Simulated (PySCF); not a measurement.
Isomers of C6H9NOSi.

All values: PBE0/pcSseg-1 (PySCF) at GFN2-xTB geometries, gas phase, one conformer each.

Question: Rank by the lowest IAO charge on any atom, lowest value first.
A. `[O:1]=[CH:2][NH:3][C:4]1=[CH:5][SiH2:6][CH:7]=[CH:8][CH2:9]1` with O1–C2–N3–C4 0°, C2–N3–C4–C5 180°
B. `[NH2:1][SiH2:2][O:3][c:4]1[cH:5][cH:6][cH:7][cH:8][cH:9]1` with H–N1–Si2–O3 -40° and -177°, N1–Si2–O3–C4 -58°, Si2–O3–C4–C5 4°
C. `[CH2:1]=[CH:2][CH:3]([CH:4]=[CH2:5])[O:6][SiH2:7][C:8]#[N:9]` with C1–C2–C3–C4 -117°, C2–C3–C4–C5 110°, C2–C3–O6–Si7 -61°, C3–O6–Si7–C8 57°
D. `[N:1]#[C:2][C@@H:3]1[CH2:4][C@H:5]([CH:6]=[O:7])[CH2:8][SiH2:9]1` with C4–C5–C6–O7 -89°, C2–C3–C4–C5 -94°, C3–C4–C5–C6 65°, C4–C5–C8–Si9 46°, C5–C8–Si9–C3 -25°
E. `[N:1]#[C:2]/[CH:3]=[CH:4]/[SiH2:5][O:6][CH:7]1[CH2:8][CH2:9]1` with C3–C4–Si5–O6 -174°, C4–Si5–O6–C7 -69°, Si5–O6–C7–C8 19°
F. `[H]/[N:5]=[C:4](\[C:2]([CH3:1])=[O:3])[CH2:6][C:7]#[C:8][SiH3:9]` with C1–C2–C4–N5 -171°, C2–C4–C6–C7 65°

Answer: B (-0.860 e), C (-0.637 e), E (-0.615 e), D (-0.540 e), A (-0.510 e), F (-0.481 e).

Question: Rank by the lowest Hirshfeld charge on any atom, highest value first.
A. `[O:1]=[CH:2][NH:3][C:4]1=[CH:5][SiH2:6][CH:7]=[CH:8][CH2:9]1` with O1–C2–N3–C4 0°, C2–N3–C4–C5 180°
B. `[CH2:1]=[C:2]1[CH2:3][C@:4]([C:5]#[N:6])([CH2:7][OH:8])[SiH2:9]1` with C3–C4–C7–O8 62°, C4–C7–O8–H 60°
C. `[CH:1]#[C:2][C@@H:3]1[C:4](=[O:5])[NH:6][SiH2:7][C@@H:8]1[CH3:9]` with C2–C3–C4–O5 86°, C3–C4–N6–Si7 -7°, C4–N6–Si7–C8 -11°, N6–Si7–C8–C9 150°
D. `[CH2:1]=[N:2][c:3]1[cH:4][cH:5][c:6]([SiH2:7][CH3:8])[o:9]1` with C1–N2–C3–C4 -179°, C5–C6–Si7–C8 3°
E. `[NH2:1][SiH2:2][O:3][c:4]1[cH:5][cH:6][cH:7][cH:8][cH:9]1` with H–N1–Si2–O3 -40° and -177°, N1–Si2–O3–C4 -58°, Si2–O3–C4–C5 4°
F. `[CH2:1]=[C:2]([C:3]#[N:4])[CH2:5][SiH2:6][C:7]([CH3:8])=[O:9]` with C1–C2–C5–Si6 -103°, C2–C5–Si6–C7 62°, C5–Si6–C7–C8 -158°

Answer: D (-0.208 e), F (-0.222 e), B (-0.245 e), A (-0.257 e), C (-0.288 e), E (-0.316 e).

Question: Rank by HOMO–LUMO gap, highest first.
A. `[CH2:1]=[CH:2][CH:3]([CH:4]=[CH2:5])[O:6][SiH2:7][C:8]#[N:9]` with C1–C2–C3–C4 -117°, C2–C3–C4–C5 110°, C2–C3–O6–Si7 -61°, C3–O6–Si7–C8 57°
B. `[CH2:1]=[N:2][c:3]1[cH:4][cH:5][c:6]([SiH2:7][CH3:8])[o:9]1` with C1–N2–C3–C4 -179°, C5–C6–Si7–C8 3°
C. `[CH:1]#[C:2][C@@H:3]1[C:4](=[O:5])[NH:6][SiH2:7][C@@H:8]1[CH3:9]` with C2–C3–C4–O5 86°, C3–C4–N6–Si7 -7°, C4–N6–Si7–C8 -11°, N6–Si7–C8–C9 150°
D. `[O:1]=[CH:2][NH:3][C:4]1=[CH:5][SiH2:6][CH:7]=[CH:8][CH2:9]1` with O1–C2–N3–C4 0°, C2–N3–C4–C5 180°
E. `[CH2:1]=[C:2]([C:3]#[N:4])[CH2:5][SiH2:6][C:7]([CH3:8])=[O:9]` with C1–C2–C5–Si6 -103°, C2–C5–Si6–C7 62°, C5–Si6–C7–C8 -158°
F. `[H]/[N:5]=[C:4](\[C:2]([CH3:1])=[O:3])[CH2:6][C:7]#[C:8][SiH3:9]` with C1–C2–C4–N5 -171°, C2–C4–C6–C7 65°

Answer: C (7.27 eV), A (6.67 eV), D (6.27 eV), E (5.60 eV), F (5.42 eV), B (4.91 eV).

All values together:

| SMILES | μ (D) | HOMO (eV) | LUMO (eV) | lowest IAO charge (e) | highest IAO charge (e) | lowest Hirshfeld charge (e) | highest Hirshfeld charge (e) |
| --- | --- | --- | --- | --- | --- | --- | --- |
| C=C1C[C@](C#N)(CO)[SiH2]1 | 3.72 | -7.97 | -1.02 | -0.542 (O) | +0.743 (Si) | -0.245 (N) | +0.365 (Si) |
| N#C[C@@H]1C[C@H](C=O)C[SiH2]1 | 5.62 | -7.81 | -1.26 | -0.540 (C) | +0.772 (Si) | -0.246 (N) | +0.344 (Si) |
| C=Nc1ccc([SiH2]C)o1 | 1.42 | -6.38 | -1.47 | -0.719 (C) | +0.777 (Si) | -0.208 (C) | +0.342 (Si) |
| N#C/C=C/[SiH2]OC1CC1 | 4.00 | -7.72 | -2.00 | -0.615 (O) | +1.004 (Si) | -0.215 (N) | +0.407 (Si) |
| C=CCO[SiH2]/C=C\C#N | 2.71 | -7.65 | -1.95 | -0.638 (O) | +1.014 (Si) | -0.218 (O) | +0.402 (Si) |
| C#C[C@@H]1C(=O)N[SiH2][C@@H]1C | 3.82 | -7.24 | 0.03 | -0.622 (N) | +0.881 (Si) | -0.288 (O) | +0.389 (Si) |
| C=C(C#N)C[SiH2]C(C)=O | 3.05 | -7.09 | -1.49 | -0.526 (C) | +0.682 (Si) | -0.222 (N) | +0.335 (Si) |
| N[SiH2]Oc1ccccc1 | 1.78 | -6.60 | -0.12 | -0.860 (N) | +1.119 (Si) | -0.316 (N) | +0.431 (Si) |
| C=CC(C=C)O[SiH2]C#N | 3.18 | -7.72 | -1.05 | -0.637 (O) | +1.015 (Si) | -0.213 (O) | +0.446 (Si) |
| O=CNC1=C[SiH2]C=CC1 | 2.28 | -6.84 | -0.56 | -0.510 (C) | +0.771 (Si) | -0.257 (O) | +0.323 (Si) |
| [H]/N=C(/CC#C[SiH3])C(C)=O | 2.83 | -7.54 | -2.13 | -0.481 (C) | +0.636 (Si) | -0.215 (O) | +0.341 (Si) |

Conformers: `[CH2:1]=[C:2]1[CH2:3][C@:4]([C:5]#[N:6])([CH2:7][OH:8])[SiH2:9]1` with C3–C4–C7–O8 62°, C4–C7–O8–H 60°; `[N:1]#[C:2][C@@H:3]1[CH2:4][C@H:5]([CH:6]=[O:7])[CH2:8][SiH2:9]1` with C4–C5–C6–O7 -89°, C2–C3–C4–C5 -94°, C3–C4–C5–C6 65°, C4–C5–C8–Si9 46°, C5–C8–Si9–C3 -25°; `[CH2:1]=[N:2][c:3]1[cH:4][cH:5][c:6]([SiH2:7][CH3:8])[o:9]1` with C1–N2–C3–C4 -179°, C5–C6–Si7–C8 3°; `[N:1]#[C:2]/[CH:3]=[CH:4]/[SiH2:5][O:6][CH:7]1[CH2:8][CH2:9]1` with C3–C4–Si5–O6 -174°, C4–Si5–O6–C7 -69°, Si5–O6–C7–C8 19°; `[CH2:1]=[CH:2][CH2:3][O:4][SiH2:5]/[CH:6]=[CH:7]\[C:8]#[N:9]` with C1–C2–C3–O4 -121°, C2–C3–O4–Si5 164°, C3–O4–Si5–C6 -85°, O4–Si5–C6–C7 32°; `[CH:1]#[C:2][C@@H:3]1[C:4](=[O:5])[NH:6][SiH2:7][C@@H:8]1[CH3:9]` with C2–C3–C4–O5 86°, C3–C4–N6–Si7 -7°, C4–N6–Si7–C8 -11°, N6–Si7–C8–C9 150°; `[CH2:1]=[C:2]([C:3]#[N:4])[CH2:5][SiH2:6][C:7]([CH3:8])=[O:9]` with C1–C2–C5–Si6 -103°, C2–C5–Si6–C7 62°, C5–Si6–C7–C8 -158°; `[NH2:1][SiH2:2][O:3][c:4]1[cH:5][cH:6][cH:7][cH:8][cH:9]1` with H–N1–Si2–O3 -40° and -177°, N1–Si2–O3–C4 -58°, Si2–O3–C4–C5 4°; `[CH2:1]=[CH:2][CH:3]([CH:4]=[CH2:5])[O:6][SiH2:7][C:8]#[N:9]` with C1–C2–C3–C4 -117°, C2–C3–C4–C5 110°, C2–C3–O6–Si7 -61°, C3–O6–Si7–C8 57°; `[O:1]=[CH:2][NH:3][C:4]1=[CH:5][SiH2:6][CH:7]=[CH:8][CH2:9]1` with O1–C2–N3–C4 0°, C2–N3–C4–C5 180°; `[H]/[N:5]=[C:4](\[C:2]([CH3:1])=[O:3])[CH2:6][C:7]#[C:8][SiH3:9]` with C1–C2–C4–N5 -171°, C2–C4–C6–C7 65°.

Cost: 11 timed runs behind this (PBE0/pcSseg-1 NMR shielding; inputs of 18 atoms) took 33 to 87 s of wall time each (median 62 s), on one thread of various Arm Neoverse and Intel Xeon processors (where recorded). Some hosts were shared with other jobs.
